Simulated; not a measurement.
Reactions of `C=C[C](=C)[AlH2]`.

Gas-phase electronic energies from the program, PBE0-D4/def2-TZVP geometries. CCSD(T)/CBS adds triple-zeta CCSD(T) − MP2 to the extrapolated MP2 energy (def2 sets, frozen cores). This one scheme is used for every species. For Ge outer-core shells are correlated without core-valence functions, which leaves a few kJ/mol of doubt a bond. Scalar relativity is left out up to krypton. Each species was taken in one conformer, which may not be the lowest.

Problem. Order these by ΔE at CCSD(T)/CBS, lowest first. (An estimate is asked.)
A. `C=C[C](=C)[AlH2]` + `[SiH3]BO[SiH3]` → `[AlH2][B]([SiH3])O[SiH3]` + `C=CC=C`
B. `C=C[C](=C)[AlH2]` + H₂S → `[AlH2][SH]` + `C=CC=C`
C. `C=C[C](=C)[AlH2]` → `C#[C][Al]([CH3])[CH3]`
D. `C=C[C](=C)[AlH2]` + `BF` → `[BH2][AlH2]` + `C=CC(=C)F`
E. `C=C[C](=C)[AlH2]` + `[CH3][GeH]([F])[SiH3]` → `[F][GeH]([AlH2])[SiH3]` + `C=CC(=C)C`
F. `C=C[C](=C)[AlH2]` + H–F → `C=CC(=C)F` + `[AlH3]`
G. `C=C[C](=C)[AlH2]` + `CC(=N)O` → `C/C(O)=[N]\[AlH2]` + `C=CC=C`
H. `C=C[C](=C)[AlH2]` + `NC(O)=S` → `NC(=S)[O][AlH2]` + `C=CC=C`

Solution. B (-1.22 eV), H (-1.10 eV), G (-0.90 eV), C (-0.80 eV), E (+0.05 eV), A (+0.38 eV), F (+0.82 eV), D (+2.57 eV).

Largest T1 diagnostic: 0.017, for `NC(=S)[O][AlH2]`.

Wall-clock times of runs on species here (2 to 13 atoms): PBE0-D4/def2-TZVP relaxation (19 runs), 0.6 s to 2 min each; PBE0-D4/def2-TZVP vibrational analysis (15 runs), 1.2 s to 3.1 min each. They ran on 2 to 4 threads of various Arm Neoverse and Intel Xeon processors (where recorded). Some hosts were shared with other jobs. The program was a development build.
